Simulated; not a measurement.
Input (CCSD(T)/cc-pwCVTZ): A basis named .json is the Basis Set Exchange file of that set.

Input:
```yaml
crystal:
  periodic: [false, false, false]
  atoms:
    - {symbol: Al, position_ang: [-0.00000000, -0.00000000, -0.12227900]}
    - {symbol: H, position_ang: [0.00000000, 0.00000000, 1.58962694]}
basis:
  gaussian:
    orbitals: cc-pwCVTZ.json
total_charge: -1
magnetization: {spin_polarized: true, initial_magnetization: 1}
correlation: {method: ccsd_t, electrons: outside_noble_gas}
```

Output:

```
WARN dft: RAYON_NUM_THREADS=1 ignored (pool sized by the plan → 1); use --threads N
Functional definition: HF
integrals: 0.07 GiB planned
420 factors; integrals over basis functions are off by at most 1.7e-3 eV
mean field: 0.11 GiB planned
mean field evaluation 1: about -6596.7740 eV, gradient 5.8e0 eV
mean field evaluation 2: about -6596.7759 eV, gradient 5.8e0 eV
mean field evaluation 4: about -6597.3094 eV, gradient 9.8e-1 eV
mean field evaluation 8: about -6597.3292 eV, gradient 7.7e-4 eV
mean field evaluation 16: about -6597.3405 eV, gradient 3.8e-1 eV
mean field evaluation 32: about -6597.3292 eV, gradient 7.0e-3 eV
mean field evaluation 64: about -6597.2159 eV, gradient 2.6e0 eV
mean field evaluation 96: about -6597.3265 eV, gradient 1.9e-1 eV
mean field evaluation 128: about -6595.6173 eV, gradient 1.6e-1 eV
mean field evaluation 160: about -6594.6218 eV, gradient 7.0e0 eV
mean field evaluation 192: about -6594.1263 eV, gradient 2.6e-2 eV
mean field evaluation 224: about -6595.6174 eV, gradient 2.4e-2 eV
mean field evaluation 256: about -6595.4160 eV, gradient 7.1e-4 eV
mean field evaluation 288: about -6594.1178 eV, gradient 2.1e-1 eV
mean field evaluation 320: about -6595.6146 eV, gradient 2.1e-1 eV
mean field evaluation 352: about -6595.4160 eV, gradient 3.7e-4 eV
mean field evaluation 384: about -6594.1089 eV, gradient 4.0e-1 eV
mean field -6597.34275014 eV, -242.4478742281 hartree, gradient 3.5e-6 eV, S^2 0.946198; 12 other end points of the search recorded, 0 dependent functions left out
determinant -6597.34275014 eV, -242.4478742281 hartree, with singles and doubles -6599.89728774 eV, -242.5417517535 hartree
determinant -6595.61741906 eV, -242.3844694804 hartree, with singles and doubles -6598.08420299 eV, -242.4751221177 hartree
determinant -6595.41603241 eV, -242.3770686577 hartree, with singles and doubles -6597.88626394 eV, -242.4678479917 hartree
determinant -6594.69977378 eV, -242.3507466384 hartree, with singles and doubles -6597.34921397 eV, -242.4481117695 hartree
determinant -6594.12640185 eV, -242.3296756088 hartree, with singles and doubles -6596.83050677 eV, -242.4290496313 hartree
determinant -6594.10896398 eV, -242.3290347786 hartree, with singles and doubles -6596.86085976 eV, -242.4301650833 hartree
determinant -6597.32916142 eV, -242.4473748518 hartree, with singles and doubles -6599.92078472 eV, -242.5426152513 hartree
determinant -6597.34275014 eV, -242.4478742281 hartree, with singles and doubles -6599.84375559 eV, -242.5397844833 hartree
determinant -6597.32916142 eV, -242.4473748518 hartree, with singles and doubles -6599.84965175 eV, -242.5400011631 hartree
5 core orbitals not correlated
reference -6597.32916142 eV, -242.4473748518 hartree; 3, 2 occupied and 65, 66 virtual orbitals, 420 factors
second order -1.91965479 eV of doubles, -0.00000000 eV of singles
coupled cluster: 0.18 GiB planned
cycle   1  -2.52049037 eV  change   -3.7e-8 eV  update   1.5e-6
perturbative correction -0.07737512 eV, -0.0028434834 hartree
Total energy: -6599.92702691 eV, -242.5428446479 hartree
```
